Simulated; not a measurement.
The numbers below are computed, except where a source is named.
Q: Species: Fr15+. Configuration: [Xe] 4f14 5d4 (the NIST ground configuration). Code: a radial shooting solver on a logarithmic mesh with Libxc functionals. Model: non-relativistic Kohn-Sham, PBE, spin-polarised, spherical densities, point nucleus; open shells are filled with parallel spins first (spin-orbit coupling, left out, can overturn this in heavy ions); relativity is left out, which matters for an element this heavy. Some entries of the table are withheld. Estimate them.

orbital  occ.  eigenvalue (eV)  <r^2> (bohr^2)  <1/r> (bohr^-1)
1s up       1        -89684.41       0.0004039            86.44
1s down     1        -89684.40       0.0004039            86.44
2s up       1        -15577.82        0.006231            20.44
2s down     1        -15576.89        0.006231            20.44
2p up       3        -15048.40        0.004583            20.49
2p down     3        -15047.68        0.004583            20.49
3s up       1        -4035.953         0.03790            8.005
3s down     1        -4035.549         0.03789            8.005
3p up       3        -3780.596         0.03468            7.966
3p down     3        -3780.198         0.03468            7.967
3d up       5        -3304.215         0.02639            7.911
3d down     5        -3303.588         0.02639            7.910
4s up       1        -1170.905          0.1738            3.584
4s down     1        -1170.253          0.1737            3.584
4p up       3        -1055.720          0.1756            3.505
4p down     3        -1055.005          0.1755            3.505
4d up       5        -842.0014          0.1773            3.346
4d down     5        -841.1185          0.1770            3.346
4f up       7        -548.5434          0.1748            3.085
4f down     7        -547.5607          0.1740            3.088
5s up       1        -436.3787          0.7202            1.677
5s down     1        -431.2843          0.7181            1.682
5p up       3        -392.0614          0.7788            1.601
5p down     3        -386.8634          0.7777            1.605
5d up       4        -314.0799          0.9282              (1)
5d down     0        -308.8339          0.9313              (2)
6s up       0        -222.2008             (3)           0.9212
6s down     0        -219.5052             (4)           0.9156
6p up       0        -203.7430           2.574              (5)
6p down     0        -201.2000           2.595              (6)

A: 
(1) 5d up <1/r> (bohr^-1): 1.445
(2) 5d down <1/r> (bohr^-1): 1.445
(3) 6s up <r^2> (bohr^2): 2.339
(4) 6s down <r^2> (bohr^2): 2.358
(5) 6p up <1/r> (bohr^-1): 0.8778
(6) 6p down <1/r> (bohr^-1): 0.8733

Run time: the run behind this took 0.25 s of wall time on one thread (processor not recorded).
